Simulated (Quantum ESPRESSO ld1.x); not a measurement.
Species: the gadolinium ion Gd10+. Configuration: [Kr] 4d10 4f5 5s2 5p1.

All-electron calculation, scalar-relativistic Kohn-Sham, LDA (Slater exchange, Perdew-Wang correlation), spin-polarised, spherical densities, point nucleus; open shells are filled with parallel spins first. Program: ld1.x of Quantum ESPRESSO 7.5.

Energy parts (hartree):
total: -11235.694
kinetic: 12065.313
electron-nucleus: -27080.181
Hartree: 4014.381
exchange-correlation: -235.208

Orbitals (lengths in bohr, moments of r in powers of bohr):
orbital  occ.  eigenvalue (hartree)      <r^2>
1s up       1              -1845.90  0.0006556
1s down     1              -1845.89  0.0006556
2s up       1              -310.060    0.01029
2s down     1              -310.054    0.01029
2p up       3              -276.729   0.008287
2p down     3              -276.723   0.008286
3s up       1              -73.6380    0.06840
3s down     1              -73.5436    0.06830
3p up       3              -63.3115    0.06855
3p down     3              -63.2176    0.06842
3d up       5              -49.6415    0.05756
3d down     5              -49.5674    0.05741
4s up       1              -19.7555     0.3409
4s down     1              -19.5574     0.3411
4p up       3              -16.3226     0.3821
4p down     3              -16.1271     0.3824
4d up       5              -11.5640     0.4478
4d down     5              -11.3709     0.4486
5s up       1              -7.18297      1.546
5s down     1              -7.03317      1.566
4f up       5              -6.30896     0.6105
5p up       1              -6.12373      1.837
4f down     0              -6.11597     0.6192
5p down     0              -5.98701      1.870

The highest occupied level is 5p up at -166.64 eV. For comparison, the ionisation energy in NIST's Atomic Spectra Database is 183 eV (theoretical). In exact Kohn-Sham theory the highest level is minus the ionisation energy, but local and semilocal functionals leave it too shallow, through self-interaction and a potential that decays too fast; potentials with the right tail come closer. Spin moment in Bohr magnetons: 6. The density falls to 0.001 e/bohr^3 at r = 2.42 bohr. Summed over all electrons, <r^2> = 16.65 bohr^2, which gives a Langevin (diamagnetic) susceptibility term of -13.2 x 10^-6 cm^3/mol.

Cost: the run behind this took 1.6 s on one thread (processor not recorded).
